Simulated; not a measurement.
One change: `BSC(=C)Cl` becomes `C=C(Cl)Br`.

PBE0-D4/def2-TZVP geometries, multiplicity 1. Each molecule was computed in one conformer, which needn't be the lowest.

Scalar relativity is left out up to krypton.

```tsv
property	`BSC(=C)Cl`
HOMO energy (PBE/def2-TZVPP) / eV	-6.35
LUMO energy (ωB97M-V/def2-TZVPP) / eV	0.37
HOMO energy (ωB97M-V/def2-TZVPP) / eV	-9.46
LUMO energy (PBE0/def2-TZVPP) / eV	-1.58
HOMO energy (PBE0/def2-TZVPP) / eV	-7.38
size of the dipole moment (PBE/def2-TZVPP) / D	1.27
```

(1) Give the same properties after the change, and the shifts. (An estimate is asked.)

Results:

(1) The calculation gave: 
```json
{"property": "HOMO energy (PBE/def2-TZVPP) / eV", "`C=C(Cl)Br`": "-6.36", "shift": "-0.01"}
{"property": "LUMO energy (ωB97M-V/def2-TZVPP) / eV", "`C=C(Cl)Br`": "1.47", "shift": "1.10"}
{"property": "HOMO energy (ωB97M-V/def2-TZVPP) / eV", "`C=C(Cl)Br`": "-9.68", "shift": "-0.22"}
{"property": "LUMO energy (PBE0/def2-TZVPP) / eV", "`C=C(Cl)Br`": "-0.66", "shift": "0.92"}
{"property": "HOMO energy (PBE0/def2-TZVPP) / eV", "`C=C(Cl)Br`": "-7.52", "shift": "-0.14"}
{"property": "size of the dipole moment (PBE/def2-TZVPP) / D", "`C=C(Cl)Br`": "1.12", "shift": "-0.15"}
```

With PBE0 the HOMO falls by 0.14 eV and the LUMO rises by 0.92 eV, so the gap widens by about 1.06 eV. PBE moves the HOMO by -0.01 eV and ωB97M-V by -0.22 eV. The zero-point energy changes by -60.0 kJ/mol with -9 modes. Dipoles are sizes alone; their direction can turn.

Spin–orbit coupling is left out; it splits and shifts lone-pair levels of the heavy atoms by tenths of an eV.

Positive LUMOs are unbound, so they and the gaps depend on the basis.

Wall times of runs on species here (6 to 9 atoms): PBE0-D4/def2-TZVPP single point (2 runs), 1.8 to 3.4 s each; B97M-V/def2-TZVPP single point (2 runs), 4 to 4.2 s each; wB97M-V/def2-TZVPP single point (2 runs), 6 to 8.5 s each; PBE0-D4/def2-TZVP relaxation (2 runs), 13 to 28 s each; PBE0-D4/def2-TZVP vibrational analysis (2 runs), 54 to 94 s each. They ran on 2 to 4 threads of Intel Xeon Platinum 8259CL (where recorded). Some hosts were shared with other jobs. The program was a development build.
